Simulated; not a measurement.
Reaction (ligand exchange at a B–O bond): `[CH3][AlH][BH]O` + NH₃ → `[CH3][AlH][BH]N` + H₂O

Computed with an electronic-structure code on PBE0-D4/def2-TZVP structures; ΔE is electronic, products minus reactants. CBS: MP2 limit from def2 TZ/QZ plus the TZ coupled-cluster correction, frozen cores. This one scheme is used for every species. Functionals use def2-TZVPP. Each species was taken in one conformer, which may not be the lowest.

Task: Is it downhill or uphill in electronic energy at CCSD(T)/CBS, and by how much? (Best estimate.)

Result: Computed: Downhill: ΔE = -13.1 kJ/mol.

Task: What do these levels give: CAM-B3LYP-D4, r2SCAN0, RPA@PBE/def2-TZVPP, CCSD/def2-SVP, SCS-MP2/def2-TZVPP, CCSD/def2-TZVPP? (Best estimate.)

Result: Computed: CAM-B3LYP-D4 -10.6, r2SCAN0 -12.9, RPA@PBE/def2-TZVPP -7.6, CCSD/def2-SVP -7.1, SCS-MP2/def2-TZVPP -10.2, CCSD/def2-TZVPP -10.3 kJ/mol.

Task: What do rigid-rotor, harmonic-oscillator terms from PBE0-D4/def2-TZVP frequencies (298.15 K, 1 bar) make of the CCSD(T)/CBS value? (An estimate is asked.)

Result: Computed: ΔZPE = -0.7 kJ/mol, ΔH = -13.5 kJ/mol, ΔS = -4 J/(mol·K), ΔG = -12.1 kJ/mol. Modes under 50 cm⁻¹ make the entropy rough.

Largest T1 diagnostic among the species: 0.013.

In def2-TZVPP, CCSD(T) changes the Hartree–Fock value by −7.2 kJ/mol (the triples alone add −0.7 kJ/mol) and MP2 changes it by −9.4 kJ/mol. Leaving LDA and LC-ωPBE aside and taking each functional with its dispersion term where it has one, the values, not all of them listed here, spread over 6.0 kJ/mol, from PBE0-D4 to B97M-V. LDA lies −5.5 kJ/mol from PBE without D4.

Wall times of runs on species here (3 to 11 atoms): PBE0-D4/def2-TZVPP single point (4 runs), 0.2 to 6 s each; B3LYP-D4/def2-TZVPP single point (4 runs), 0.25 to 9.5 s each; B97M-V/def2-TZVPP single point (4 runs), 0.55 to 19 s each; PBE0-D4/def2-TZVP vibrational analysis (4 runs), 0.8 s to 4.4 min each. They ran on 2 threads of various AMD EPYC and Arm Neoverse processors (where recorded). Some hosts were shared, and the program was a development build.
